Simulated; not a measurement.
Reaction (formal exchange of groups at the Se–C bond): `C[Se]CF` + `[F][Al]([Cl])[Br]` → `C[Se][Al]([F])[Cl]` + `FCBr`

Calculated with an electronic-structure code (gas phase, PBE0-D4/def2-TZVP geometries, no zero-point term in ΔE). CBS: MP2 limit from def2 TZ/QZ plus the TZ coupled-cluster correction, frozen cores. Functionals use def2-TZVPP. B3LYP here is the variant with VWN-RPA as its local correlation; programs differ in this. HSE06 is defined as in plane-wave codes. For Br, Se outer-core shells are correlated without core-valence functions, which leaves a few kJ/mol of doubt a bond. Scalar relativity is left out up to krypton. Each species was taken in one conformer, which may not be the lowest.

`C[Se]CF`:

Z-matrix (Å, degrees):
```
C
Se 1 1.943
H 1 1.089 2 106.8
H 1 1.089 2 110.3 3 -118.8
H 1 1.088 2 109.9 3 118.7
C 2 1.929 1 97.0 3 -179.2
F 6 1.376 2 112.9 1 72.7
H 6 1.091 2 109.5 1 -47.8
H 6 1.091 2 106.8 1 -167.6
```

`[F][Al]([Cl])[Br]`:

```xyz
4

F     1.715    0.290    0.156
Al    0.106    0.045    0.024
Cl   -1.188    1.455    0.804
Br   -0.633   -1.790   -0.984
```

`C[Se][Al]([F])[Cl]`:

Z-matrix (Å, degrees):
```
C
Se 1 1.967
H 1 1.088 2 105.5
H 1 1.086 2 110.4 3 -118.7
H 1 1.086 2 110.4 3 118.7
Al 2 2.281 1 98.2 3 -179.2
Cl 6 2.084 2 121.8 1 0.1
F 6 1.640 2 119.5 1 -179.9
```

`FCBr`:

```xyz
5

F    -0.692    1.118   -0.404
C     0.020    0.104    0.135
Br    0.090   -1.402   -1.077
H     1.047    0.424    0.302
H    -0.466   -0.244    1.044
```

```csv
level,ΔE (kcal/mol),difference from CCSD(T)/CBS
PBE-D4,11.9,-2.2
revPBE-D4,12.0,-2.1
BLYP-D4,12.2,-1.9
B97M-V,14.2,0.1
PBE0-D4,12.7,-1.4
B3LYP-D4,12.9,-1.2
r2SCANh-D4,13.6,-0.5
r2SCAN0-D4,13.8,-0.3
HSE06-D4,12.7,-1.4
BHLYP-D4,13.7,-0.4
CAM-B3LYP-D4,13.9,-0.2
ωB97X-V,14.0,-0.1
ωB97M-V,14.0,-0.1
B2PLYP,13.8,-0.3
PBE-QIDH,13.9,-0.2
PBE,12.2,-1.9
revPBE,12.2,-1.9
BLYP,12.6,-1.5
r2SCAN,13.6,-0.5
PBE0,13.0,-1.1
B3LYP,13.3,-0.8
r2SCANh,13.7,-0.4
r2SCAN0,13.9,-0.2
HSE06,12.9,-1.2
BHLYP,14.3,0.2
CAM-B3LYP,14.2,0.1
RPA@PBE/def2-TZVPP,13.0,-1.1
HF/def2-SVP,15.0,0.9
CCSD/def2-SVP,14.5,0.4
CCSD(T)/def2-SVP,14.2,0.1
HF/def2-TZVPP,15.0,0.9
MP2/def2-TZVPP,14.3,0.2
SCS-MP2/def2-TZVPP,14.1,0.0
CCSD/def2-TZVPP,14.2,0.1
CCSD(T)/def2-TZVPP,13.8,-0.3
HF/def2-QZVPP,15.2,1.1
MP2/def2-QZVPP,14.5,0.4
SCS-MP2/def2-QZVPP,14.4,0.3
HF/CBS(def2),15.2,1.1
CCSD/CBS(def2),14.5,0.4
CCSD(T)/CBS,14.1,0
```

Problem. What do rigid-rotor, harmonic-oscillator terms from PBE0-D4/def2-TZVP frequencies (298.15 K, 1 bar) make of the CCSD(T)/CBS value? (Best estimate.)

Solution. Computed: ΔZPE = +0.1 kcal/mol, ΔH = +14.4 kcal/mol, ΔS = 10 J/(mol·K), ΔG = +13.7 kcal/mol. Modes under 50 cm⁻¹ make the entropy rough.

Largest T1 diagnostic among the species: 0.010.

From BLYP to BHLYP (50 % exact exchange), in def2-TZVPP and without D4, ΔE moves by +1.6 kcal/mol. Leaving LDA and LC-ωPBE aside and taking each functional with its dispersion term where it has one, the values spread over 2.3 kcal/mol, from PBE-D4 to B97M-V.

CCSD(T)/CBS has its own doubt, a few kJ/mol and more with outer-core shells, so smaller differences from it don't rank the levels.

Wall-clock times of runs on species here (4 to 9 atoms): BLYP-D4/def2-TZVPP single point (4 runs), 0.7 to 2.3 s each; PBE0-D4/def2-TZVPP single point (4 runs), 0.85 to 3.7 s each; CAM-B3LYP-D4/def2-TZVPP single point (4 runs), 1 to 4.3 s each; r2SCAN0-D4/def2-TZVPP single point (4 runs), 1.5 to 5.5 s each; wB97M-V/def2-TZVPP single point (4 runs), 2.9 to 12 s each; PBE0-D4/def2-TZVP vibrational analysis (4 runs), 14 s to 2.3 min each. They ran on 2 to 4 threads of Arm Neoverse V1 (where recorded). Some hosts were shared, so the times are rough. The program was a development build.
